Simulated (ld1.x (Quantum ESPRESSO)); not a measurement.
# LDA (PZ) TM semilocal dataset for Pr, scalar-relativistic all-electron reference.

ld1.x (Quantum ESPRESSO) 7.5 input, shortened:

```
&input
   title='Pr', zed=59., rel=1, dft='PZ', iswitch=3,
   config='[Xe] 4f3 5d0 6s1 6p0'
 /
 &inputp
   pseudotype=1, tm=.true., lloc=2,
   nlcc=.true., new_core_ps=.true.
 /
4
5S  1  0   2.00   0.00  1.40  1.40  0.0
5P  2  1   6.00   0.00  2.75  2.75  0.0
4F  4  3   3.00   0.00  1.75  1.75  0.0
5D  3  2   0.00   0.00  4.00  4.00  0.0
 &test
   configts(1)='4f3 5s2 5p6 5d0 6s1 6p0'
 /
```

Occupied shells without a wave of their own: 6s. They enter only through the test configuration that unscreens the potential, and ld1.x also counts them in the model core charge.

All-electron outer shells of the reference configuration (LDA (PZ), scalar-relativistic, ld1.x):

```tsv
shell	level (eV)	outermost node (bohr)	outermost maximum (bohr)
4p	-220.59	0.32	0.60
4d	-116.26	0.30	0.64
5s	-45.07	0.74	1.35
5p	-27.45	0.79	1.53
6s	-8.33	1.80	3.57
5d	-7.56	0.91	2.22
4f	-7.29	–	0.69
6p	-5.34	2.14	4.47
```

(1) Estimate the cutoffs (Ry, on a coarse ladder) from which the occupation-weighted sum of valence levels, in a spherical-Bessel basis at the reference potential, stays within 10 and 1 mRy of its value at 400 Ry.

(2) Which valence shell sets the plane-wave cutoff?

(3) Tests: 4f3 5s2 5p6 5d0 6s2 6p0; 4f3 5s2 5p6 5d0 6s0 6p0; 4f2 5s2 5p6 5d0 6s0 6p0; 4f1 5s2 5p6 5d0 6s0 6p0; 4f2 5s2 5p6 5d1 6s2 6p0; 4f3 5s2 5p6 5d1 6s1 6p0; 4f3 5s2 5p6 5d1 6s0 6p0. Which has the largest error in its energy relative to the reference configuration, and how large is it?

## Answers

(1) 120 Ry and 140 Ry.

(2) 4f: its level needs 140 Ry to come within 1 mRy, against 80 Ry for 5s.

(3) 4f1 5s2 5p6 5d0 6s0 6p0, with +829 meV (all-electron minus pseudo) on +72.08 eV.

ld1.x takes every shell without a wave as core, so the model core holds the 6s electrons as well and exchange and correlation see them twice. This cancels in the reference configuration, but the file is broken for other ones, and its errors say nothing about a proper core correction.

Cost: the calculation behind this took 4.8 s of wall time on one thread (processor not recorded).
